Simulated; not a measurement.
Relaxed structures of C2H2AlO, doublet (PBE0-D4/def2-TZVP; forces vanish, vibrations not checked; lower isomers may exist, and structures with a doubtful reference or unclear bonds are left out; Å). Basis: def2-TZVPP; cores frozen in the correlated methods; orbitals are unrestricted.

Task: Rank them by CCSD(T) energy, lowest first, and give each one's height above the lowest. Links in brackets join atoms within 1.22 times the sum of their covalent radii (1.1 for two metals). (Judge from chemistry; the value comes from the calculation.)
A.
a complex of C₂HAlO ([OH][C][C][Al]) + H
```
6
angstrom
O 1.8833 0.1291 0.6159
C 0.6412 -0.0234 0.2856
C -0.5395 -0.1016 -0.0163
Al -2.4150 -0.1878 -0.4912
H 2.3524 -0.7163 0.5741
H 3.0195 -2.7362 0.3751
```
B.
C₂H₂AlO ([OH][C][C][AlH])
```
6
angstrom
O 1.9013 -1.0139 0.4860
C 0.7251 -0.5517 0.2082
C -0.4025 -0.1708 -0.0493
Al -2.2007 0.2533 -0.4349
H 2.5516 -0.3003 0.5048
H -2.5749 1.7833 -0.7149
```
C.
C₂H₂AlO ([O][C][C][AlH2])
```
6
angstrom
O 1.9235 -0.8917 0.4094
C 0.8140 -0.5801 0.2209
C -0.4075 -0.2375 0.0134
Al -2.1933 0.2518 -0.2856
H -3.3035 -0.8432 -0.0360
H -2.4792 1.7279 -0.7686
```

Result: By the calculation: C (0.000 eV), B (0.692 eV), A (2.658 eV). Heights count from the lowest.

The T1 diagnostic stays at or below 0.026. ⟨S²⟩ of the unrestricted Hartree–Fock references: 0.76 to 0.80 (a pure state has 0.75).

For scale, one of the runs: CCSD(T)/def2-TZVPP, 163 basis functions, launched by `dft run in.yaml --threads 2 --pin off --events-out ev --progress --plain --max-ram 4352MiB`. Time: 97 s of wall clock on 2 CPU threads of an Arm Neoverse V2; the host was shared. Peak host memory: 3 GiB.
